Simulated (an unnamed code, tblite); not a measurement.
Two members of one family (Series NiX2(PH3)2), computed with the unnamed code in the gas phase. The two geometries come from different levels. Singlets are spin-restricted. Names give formal oxidation states. A dash marks a value that wasn't run or was left out as unsound. The structures are stationary points that may keep the symmetry of their start. Remarks come from the PBE and PBE0 runs and from stability tests at other levels; not every state was tested. HOMO above LUMO (over both spins in singlets and doublets, within one spin in higher multiplets; at PBE or PBE0), or a gap under 0.15 eV within one spin, warns that the state may not be the lowest or that an electron is smeared out.

First: cis-NiCl2(PH3)2 (singlet, charge 0, B3LYP-D4/def2-SVP geometry).

```xyz
11

Ni   -0.0891   -0.3197    0.9027
Cl    1.3339   -1.3423    2.2272
Cl   -1.7820   -0.2639    2.3013
P    -1.5453    0.6887   -0.3578
H    -1.2426    1.1013   -1.6927
H    -2.0601    1.9082    0.1360
H    -2.7426   -0.0169   -0.6155
P     1.6235   -0.4077   -0.4324
H     2.1181   -1.6979   -0.7294
H     2.8015    0.2277    0.0201
H     1.5847    0.1226   -1.7596
```

```json
{"level": "PBE-D4/def2-SVP", "HOMO (eV)": "-4.94", "LUMO (eV)": "-3.30", "gap (eV)": "1.64", "vertical IE (eV)": "–"}
{"level": "PBE-D4/def2-TZVP", "HOMO (eV)": "-5.50", "LUMO (eV)": "-3.71", "gap (eV)": "1.79", "vertical IE (eV)": "8.33"}
{"level": "r2SCAN-D4/def2-TZVP", "HOMO (eV)": "-5.77", "LUMO (eV)": "-3.62", "gap (eV)": "2.15", "vertical IE (eV)": "8.43"}
{"level": "PBE0-D4/def2-SVP", "HOMO (eV)": "-6.75", "LUMO (eV)": "-2.07", "gap (eV)": "4.68", "vertical IE (eV)": "–"}
{"level": "PBE0-D4/def2-TZVP", "HOMO (eV)": "-7.16", "LUMO (eV)": "-2.54", "gap (eV)": "4.62", "vertical IE (eV)": "8.58"}
```

Metal–donor distances: 2 × Cl 2.20 Å, 2 × P 2.17 Å. The relaxed triplet lies at -0.19 eV (r2SCANh-D4/def2-TZVP) to 0.54 eV (PBE-D4/def2-TZVP) from the singlet, so the order hangs on the level. Remarks: triplet lower at PBE0.

Second: cis-Ni(SCN)2(PH3)2 (singlet, charge 0, PBE-D4/def2-SVP geometry).

```xyz
15

Ni    0.375   -0.126   -0.097
S     1.626   -1.918    0.516
C     0.696   -2.701   -0.654
N     0.018   -3.250   -1.456
S     2.000    0.695   -1.453
C     2.314    1.683   -0.121
N     2.509    2.393    0.807
P    -0.841    1.412   -0.973
H    -2.184    1.656   -0.520
H    -1.106    1.307   -2.372
H    -0.328    2.743   -0.908
P    -0.966   -0.802    1.438
H    -1.398   -2.159    1.355
H    -2.237   -0.164    1.658
H    -0.479   -0.770    2.781
```

Estimate how these quantities change from the first to the second (second minus first).


```json
{"level": "PBE-D4/def2-SVP", "Δ HOMO (eV)": "-0.63", "Δ LUMO (eV)": "-0.62", "Δ gap (eV)": "0.01", "Δ vertical IE (eV)": "–"}
{"level": "PBE-D4/def2-TZVP", "Δ HOMO (eV)": "-0.29", "Δ LUMO (eV)": "-0.47", "Δ gap (eV)": "-0.18", "Δ vertical IE (eV)": "-0.17"}
{"level": "r2SCAN-D4/def2-TZVP", "Δ HOMO (eV)": "-0.23", "Δ LUMO (eV)": "-0.50", "Δ gap (eV)": "-0.28", "Δ vertical IE (eV)": "-0.18"}
{"level": "PBE0-D4/def2-SVP", "Δ HOMO (eV)": "0.10", "Δ LUMO (eV)": "-0.81", "Δ gap (eV)": "-0.91", "Δ vertical IE (eV)": "–"}
{"level": "PBE0-D4/def2-TZVP", "Δ HOMO (eV)": "0.34", "Δ LUMO (eV)": "-0.63", "Δ gap (eV)": "-0.98", "Δ vertical IE (eV)": "-0.16"}
```

Metal–donor distances: 2 × S 2.27 Å, 2 × P 2.15 Å. Remarks: gap within one spin near zero at PBE or PBE0 (+1 doublet).

Timing: 31 timed runs behind this (inputs of 11 to 15 atoms) took up to 5.4 min of wall time each (median 10 s), on 1 to 4 threads of Arm Neoverse V1 or Intel Xeon Platinum 8259CL. For example: PBE-D4/def2-SVP single point in the unnamed code (2 runs, 11 to 15 atoms), 2 to 5.5 s each on 4 threads; PBE0-D4/def2-SVP single point in the unnamed code (2 runs, 11 to 15 atoms), 2.7 to 9.5 s each on 4 threads; B3LYP-D4/def2-SVP relaxation in the unnamed code (11 atoms), 15 s on 4 threads; r2SCANh-D4/def2-TZVP single point in the unnamed code (2 runs, 11 atoms), 10 to 31 s each on 4 threads; PBE0-D4/def2-TZVP single point in the unnamed code (5 runs, 11 to 15 atoms), 6.5 s to 5.4 min each on 4 threads; PBE-D4/def2-SVP relaxation in the unnamed code (15 atoms), 76 s on 4 threads. Each time covers all that its run computed. The hosts were shared, and the unnamed code was a development build.
